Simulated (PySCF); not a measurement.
# Dipole moment and polarisability of `C#Cc1cccc(C#N)c1`

Species: C9H5N.
Structure used (GFN2-xTB), in Å, numbered top down from 1:
```xyz
15
C9H5N angstrom
C      3.367   -1.041   -0.256
C      2.203   -0.766   -0.157
C      0.829   -0.442   -0.039
C     -0.110   -1.444    0.213
C     -1.452   -1.128    0.329
C     -1.877    0.181    0.195
C     -0.941    1.186   -0.056
C     -1.367    2.528   -0.193
N     -1.715    3.615   -0.302
C      0.412    0.879   -0.173
H      4.385   -1.282   -0.342
H      0.222   -2.466    0.316
H     -2.172   -1.908    0.526
H     -2.923    0.435    0.281
H      1.133    1.660   -0.365
```

Level: PBE0/def2-SVPD (PySCF), static field, nuclei fixed, core orbitals frozen in the response. The polarisability tensor in these axes (au):

```
x   143.82 -24.37  -6.80
y   -24.37 126.75  -6.75
z    -6.80  -6.75  59.47
```

**Question.** Diagonalise the tensor; give its mean and Δα, where Δα² is half the sum of the squared differences of the eigenvalues.

**Answer.** Principal values 57.72, 111.18 and 161.14 au; mean 110.01 au = 16.30 Å³ = 18.14 × 10⁻⁴⁰ C²·m²/J; Δα = 89.58 au (81 % of the mean).

**Question.** What is the dipole moment, and where does it point?

**Answer.** (1.04, -4.26, 0.47) D, 4.41 D in size, pointing from the negative to the positive side. Measured along this direction, the outermost atoms are N9 at the negative end and H12 at the positive end.

**Question.** In TDDFT the mean static polarisability is Σ f/ω² over all singlet excitations (ω in hartree). How much of it do the 8 lowest give? Their energies (eV) and oscillator strengths: 4.74, 0.0191; 5.18, 0.1904; 5.32, 0.0000; 5.81, 0.5863; 5.91, 0.0003; 6.07, 0.1607; 6.42, 0.0000; 6.46, 0.0000.

**Answer.** They add up to 21.97 au, 20.0 % of the 110.01 au; the largest single term is 12.84 au, from the state at 5.81 eV. Terms in order: 0.63, 5.26, 0.00, 12.84, 0.01, 3.23, 0.00, 0.00 au. Higher excitations give the rest. The strengths listed sum to 0.957.

**Question.** Give the eigenvalues of the traceless quadrupole moment Θ = ½Σq(3rr − r²1), origin at the centre of nuclear charge.

**Answer.** -16.98, -1.52, 18.50 D·Å. The values depend on the origin, since the dipole doesn't vanish. The electronic extent ⟨r²⟩ about the same centre is 1530 bohr², a root-mean-square distance of 2.55 Å for the 66 electrons.

**Question.** Give the principal axes and the span of the nuclei along them.

**Answer.** Largest value along (0.82, -0.58, -0.02), where the nuclei span 7.81 Å; middle along (0.56, 0.81, -0.18), 4.90 Å; least along (0.12, 0.14, 0.98), 0.01 Å. The response follows the extents in order.

**Question.** Refractivity n − 1 of an ideal gas of it at 350 K and 1 atm, from the electronic α?

**Answer.** N = p/kT = 2.0968 × 10¹⁹ cm⁻³, so n − 1 = 2π × N × 16.30 × 10⁻²⁴ cm³ = 2148 × 10⁻⁶ at long wavelengths.

**Question.** Find the Langevin capture rate constant for H3O+ (19.018 u) meeting this molecule (127.042 u), k = 2.342 × 10⁻⁹ cm³/s × √(α in Å³ / reduced mass in u).

**Answer.** The reduced mass is 16.54 u, so k = 2.32 × 10⁻⁹ cm³/s. The formula leaves out the permanent dipole, which adds to the capture rate.

Isolated species at its GFN2-xTB geometry, gas phase.

These values come from a run that also computed excited states. Time: 2.1 min; peak memory 0.96 GiB. Hardware: Intel Xeon at 2.50 GHz, one thread (shared host).
